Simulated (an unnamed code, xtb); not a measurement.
One start relaxed at several levels (xtb for GFN2-xTB, else the unnamed code in def2-TZVP; the unnamed code runs restricted): C4H9N, drawn as C=CNCC.

```xyz
14

C      0.2211    -1.0680     0.2126
N     -0.0704     0.3459    -0.0099
C     -0.1991     0.8527    -1.3424
C     -0.4642     2.1366    -1.5639
C      0.3132    -1.3798     1.7027
H      1.1862    -1.3273    -0.2737
H     -0.5838    -1.6869    -0.2396
H     -0.1864     0.9938     0.8036
H     -0.0796     0.1843    -2.1867
H     -0.5891     2.8295    -0.7416
H     -0.5583     2.5033    -2.5778
H     -0.6500    -1.1431     2.2027
H      1.1255    -0.7825     2.1685
H      0.5350    -2.4585     1.8454
```
Charge 0, spin multiplicity 1.

The start has about Cs symmetry, which a relaxation tends to keep; saddle points are then followed down their imaginary modes, and whether a run stops on one can hang on numerical noise. Bonds are judged by distance (1.2 times the sum of covalent radii, 1.32 for bridging hydrogen, 1.5 where pieces are held stiffly; atoms across a flat four-ring of two O, N, S or halogen bridges, and doubly bridged s-block atoms, are not joined).

```csv
level,first stationary point,lowering from it (kcal/mol),final structure,point group,C–C bonds (Å),C–N bonds (Å),C–H bonds (Å),lowest mode (cm⁻¹),"rough cost (core-s, shared machine)"
GFN2-xTB,"saddle of order 2, 259i, 30i cm⁻¹",1.3,same bonds,C1,1.329 to 1.524,1.374 to 1.443,1.073 to 1.103,69,-
PBE0-D3(BJ),minimum,0.0,same bonds,C1,(withheld),(withheld),(withheld),85,1000
```

Problem. Estimate the withheld PBE0-D3(BJ) entries.

Solution. 
- PBE0-D3(BJ), C–C bonds (Å): 1.334 to 1.514
- PBE0-D3(BJ), C–N bonds (Å): 1.375 to 1.446
- PBE0-D3(BJ), C–H bonds (Å): 1.080 to 1.101

GFN2-xTB: Another start of this set ends 4.64 kcal/mol lower at this level (C[C@@H]1CCN1; C1).
PBE0-D3(BJ): Another start of this set ends 8.20 kcal/mol lower at this level (CC(C)=CN; C1).
